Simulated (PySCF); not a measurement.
Isomers of C6H9ClN2Si.

All values: PBE0/pcSseg-1 (PySCF) at GFN2-xTB geometries, gas phase, one conformer each.

(1) Rank by HOMO–LUMO gap, highest first.
A. `[NH2:1][c:2]1[cH:3][cH:4][cH:5][n:6][c:7]1[SiH2:8][CH2:9][Cl:10]` with N6–C7–Si8–C9 0°, C7–Si8–C9–Cl10 179°
B. `[CH2:1]=[CH:2][CH2:3][Si@H:4]([Cl:5])/[N:6]=[CH:7]\[CH2:8][C:9]#[N:10]` with C1–C2–C3–Si4 -111°, C2–C3–Si4–Cl5 -51°, C3–Si4–N6–C7 -124°, N6–C7–C8–C9 117°
C. `[CH3:1][NH:2][SiH2:3][c:4]1[cH:5][c:6]([Cl:7])[cH:8][cH:9][n:10]1` with C1–N2–Si3–C4 175°, N2–Si3–C4–C5 161°
D. `[NH2:1][c:2]1[cH:3][cH:4][c:5]([SiH2:6][CH2:7][Cl:8])[n:9][cH:10]1` with C4–C5–Si6–C7 -178°, C5–Si6–C7–Cl8 179°

(2) Rank by LUMO energy, lowest first.
A. `[NH2:1][c:2]1[cH:3][cH:4][c:5]([SiH2:6][CH2:7][Cl:8])[n:9][cH:10]1` with C4–C5–Si6–C7 -178°, C5–Si6–C7–Cl8 179°
B. `[CH3:1][NH:2][SiH2:3][c:4]1[cH:5][c:6]([Cl:7])[cH:8][cH:9][n:10]1` with C1–N2–Si3–C4 175°, N2–Si3–C4–C5 161°
C. `[NH2:1][c:2]1[cH:3][cH:4][cH:5][n:6][c:7]1[SiH2:8][CH2:9][Cl:10]` with N6–C7–Si8–C9 0°, C7–Si8–C9–Cl10 179°
D. `[CH2:1]=[CH:2][CH2:3][Si@H:4]([Cl:5])/[N:6]=[CH:7]\[CH2:8][C:9]#[N:10]` with C1–C2–C3–Si4 -111°, C2–C3–Si4–Cl5 -51°, C3–Si4–N6–C7 -124°, N6–C7–C8–C9 117°

Results:

(1) B (5.80 eV), D (5.67 eV), A (5.50 eV), C (5.37 eV).

(2) D (-1.62 eV), B (-1.19 eV), C (-0.98 eV), A (-0.80 eV).

All values together:

| SMILES | μ (D) | HOMO (eV) | LUMO (eV) | lowest IAO charge (e) | highest IAO charge (e) | lowest Hirshfeld charge (e) | highest Hirshfeld charge (e) |
| --- | --- | --- | --- | --- | --- | --- | --- |
| Nc1cccnc1[SiH2]CCl | 4.83 | -6.49 | -0.98 | -0.513 (C) | +0.748 (Si) | -0.183 (N) | +0.310 (Si) |
| CN[SiH2]c1cc(Cl)ccn1 | 0.84 | -6.57 | -1.19 | -0.677 (N) | +0.902 (Si) | -0.245 (N) | +0.356 (Si) |
| Nc1ccc([SiH2]CCl)nc1 | 6.35 | -6.48 | -0.80 | -0.520 (C) | +0.774 (Si) | -0.185 (N) | +0.319 (Si) |
| C=CC[Si@H](Cl)/N=C\CC#N | 1.75 | -7.42 | -1.62 | -0.555 (C) | +1.041 (Si) | -0.229 (N) | +0.387 (Si) |

Conformers: `[NH2:1][c:2]1[cH:3][cH:4][cH:5][n:6][c:7]1[SiH2:8][CH2:9][Cl:10]` with N6–C7–Si8–C9 0°, C7–Si8–C9–Cl10 179°; `[CH3:1][NH:2][SiH2:3][c:4]1[cH:5][c:6]([Cl:7])[cH:8][cH:9][n:10]1` with C1–N2–Si3–C4 175°, N2–Si3–C4–C5 161°; `[NH2:1][c:2]1[cH:3][cH:4][c:5]([SiH2:6][CH2:7][Cl:8])[n:9][cH:10]1` with C4–C5–Si6–C7 -178°, C5–Si6–C7–Cl8 179°; `[CH2:1]=[CH:2][CH2:3][Si@H:4]([Cl:5])/[N:6]=[CH:7]\[CH2:8][C:9]#[N:10]` with C1–C2–C3–Si4 -111°, C2–C3–Si4–Cl5 -51°, C3–Si4–N6–C7 -124°, N6–C7–C8–C9 117°.

Timing: 4 timed runs behind this (PBE0/pcSseg-1 NMR shielding; inputs of 19 atoms) took 94 s to 3 min of wall time each, on one thread of Arm Neoverse N1 or Intel Xeon at 2.5 GHz. The hosts were shared with other jobs.
